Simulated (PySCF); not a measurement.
Correlation energy of Po⁻ (polonium, charge -1)

[Xe] 4f14 5d10 6s2 6p5, 2P determinant. All numbers are calculated (PySCF 2.14, scalar relativity through the core potential, in def2-TZVPPD with the def2 core potential (60 electrons) (7s6p4d2f, 59 functions)). Frozen: nothing; 25 electrons correlated.

MP2 pair energies summed by pair of shells (mhartree):

| pair | energy | share (%) |
| --- | --- | --- |
| 5d-5d | -234.56 | 42.2 |
| 5d-6p | -79.26 | 14.2 |
| 6p-6p | -61.48 | 11.1 |
| 5d-6s | -53.78 | 9.7 |
| 5p-5d | -45.01 | 8.1 |
| 6s-6p | -33.48 | 6.0 |
| 5p-5p | -15.79 | 2.8 |
| 5s-5d | -8.14 | 1.5 |
| 6s-6s | -6.42 | 1.2 |
| 5p-6s | -5.97 | 1.1 |
| 5p-6p | -5.58 | 1.0 |
| 5s-5p | -4.98 | 0.9 |
| 5s-5s | -1.15 | 0.2 |
| 5s-6s | -0.42 | 0.1 |
| 5s-6p | -0.36 | 0.1 |

Total MP2 correlation energy: -556.37 mhartree.

Same-spin part -203.54 and opposite-spin part -352.84 mhartree; SCS-MP2 scales them by 1/3 and 6/5 to -491.25 mhartree.

The basis has no tight functions for the innermost shells, so their pair energies are far from complete.

This basis was not built for core-valence correlation, so the inner-shell part is incomplete.
